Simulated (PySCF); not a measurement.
Someone meant to run SCAN/STO-3G run with PySCF on C7H15S2 (SMILES C[C](C)SSC(C)(C)C), doublet, geometry from GFN2-xTB.

The PySCF input:
```python
from pyscf import gto, scf, dft

mol = gto.M(
    atom='''
C     2.122817   -0.796363   -1.334965
C     2.282525    0.128503   -0.184440
C     3.633565    0.433779    0.349739
S     0.941306    0.868249    0.541556
S    -0.470928   -0.673466    0.882349
C    -1.909498   -0.111653   -0.153858
C    -1.488142   -0.034887   -1.613102
C    -2.980851   -1.176447    0.049321
C    -2.379707    1.240387    0.361369
H     3.027570   -1.382771   -1.480087
H     1.284644   -1.474804   -1.170589
H     1.920355   -0.244280   -2.257773
H     4.287492    0.806355   -0.441729
H     3.576784    1.177677    1.140270
H     4.097690   -0.470615    0.754409
H    -1.141040   -1.004690   -1.963795
H    -0.689819    0.693402   -1.744432
H    -2.335117    0.270891   -2.225096
H    -2.623636   -2.148007   -0.285070
H    -3.871800   -0.916332   -0.519249
H    -3.247315   -1.253170    1.101002
H    -2.639657    1.174928    1.415693
H    -1.598903    1.989699    0.244522
H    -3.257529    1.565282   -0.194939
''',
    basis='sto-3g',
    charge=0,
    spin=1,
    verbose=4,
)

mf = dft.UKS(mol)
mf0 = mf
mf = mf0.density_fit(auxbasis='def2-universal-jkfit')
mf0.xc = 'scan'
mf.kernel()
```

What the program printed (banner, timings and long lists left out):

```
PySCF version 2.14.0

[INPUT] verbose = 4
[INPUT] num. atoms = 24
[INPUT] num. electrons = 89
[INPUT] charge = 0
[INPUT] spin (= nelec alpha-beta = 2S) = 1
[INPUT] symmetry False subgroup None
[INPUT] Mole.unit = angstrom
[INPUT] Symbol           X                Y                Z      unit          X                Y                Z       unit  Magmom
[...]
nuclear repulsion = 665.025454512064
number of shells = 46
number of NR pGTOs = 204
number of NR cGTOs = 68
basis = sto-3g
ecp = {}

******** <class 'pyscf.df.df_jk.DFUKS'> ********
method = DFUKS
initial guess = minao
damping factor = 0
level_shift factor = 0
DIIS = <class 'pyscf.scf.diis.CDIIS'>
diis_start_cycle = 1
diis_space = 8
diis_damp = 0
SCF conv_tol = 1e-09
SCF conv_tol_grad = None
SCF max_cycles = 50
direct_scf = False
number electrons alpha = 45  beta = 44
XC library pyscf.dft.libxc version 7.1.2
    S. Lehtola, C. Steigemann, M. J. T. Oliveira, and M. A. L. Marques,  SoftwareX 7, 1–5 (2018)
XC functionals = LDA,VWN
    P. A. M. Dirac,  Math. Proc. Cambridge Philos. Soc. 26, 376 (1930)
    F. Bloch,  Z. Phys. 57, 545 (1929)
    S. H. Vosko, L. Wilk, and M. Nusair,  Can. J. Phys. 58, 1200 (1980)
radial grids:
    Treutler-Ahlrichs [JCP 102, 346 (1995); DOI:10.1063/1.469408] (M4) radial grids

becke partition: Becke, JCP 88, 2547 (1988); DOI:10.1063/1.454033
pruning grids: <function nwchem_prune>
grids dens level: 3
symmetrized grids: False
atomic radii adjust function: <function treutler_atomic_radii_adjust>
small_rho_cutoff = 0
Set gradient conv threshold to 3.16228e-05
tot grids = 283712
init E= -1054.74835106422

cycle= 1 E= -1054.54684540938  delta_E= 0.202  |g|= 0.269  |ddm|= 4.38
cycle= 2 E= -1054.54135634989  delta_E= 0.00549  |g|= 0.296  |ddm|= 0.821
cycle= 3 E= -1054.59553698982  delta_E= -0.0542  |g|= 0.0495  |ddm|= 0.462
cycle= 4 E= -1054.5973786779  delta_E= -0.00184  |g|= 0.0179  |ddm|= 0.128
cycle= 5 E= -1054.59763293584  delta_E= -0.000254  |g|= 0.00468  |ddm|= 0.0391
cycle= 6 E= -1054.59764359229  delta_E= -1.07e-05  |g|= 0.00258  |ddm|= 0.0115
cycle= 7 E= -1054.59764865461  delta_E= -5.06e-06  |g|= 0.000758  |ddm|= 0.00734
cycle= 8 E= -1054.59764916593  delta_E= -5.11e-07  |g|= 0.000348  |ddm|= 0.00235
cycle= 9 E= -1054.59764925476  delta_E= -8.88e-08  |g|= 7.05e-05  |ddm|= 0.000798
cycle= 10 E= -1054.59764925941  delta_E= -4.65e-09  |g|= 1.43e-05  |ddm|= 0.000179
cycle= 11 E= -1054.59764925955  delta_E= -1.4e-10  |g|= 5.43e-06  |ddm|= 3.09e-05
Extra cycle  E= -1054.59764925955  delta_E= 5e-12  |g|= 6.36e-06  |ddm|= 1.69e-05
converged SCF energy = -1054.59764925955  <S^2> = 0.75315231  2S+1 = 2.0031498
```

Question: Find the mistake and give the fix.

Answer: xc was set on the first object after density_fit() had made a second one. The run ends without an error, but with the wrong result: -1054.59765 Eh against -1059.98772 Eh for the correct input (5.39 Eh). Signs: functional in use LDA,VWN in place of scan; <S^2> 0.75 in place of 0.76. Mend: set xc ahead of density_fit().
```diff
 mf = dft.UKS(mol)
-mf0 = mf
-mf = mf0.density_fit(auxbasis='def2-universal-jkfit')
-mf0.xc = 'scan'
+mf.xc = 'scan'
 mf.kernel()
```
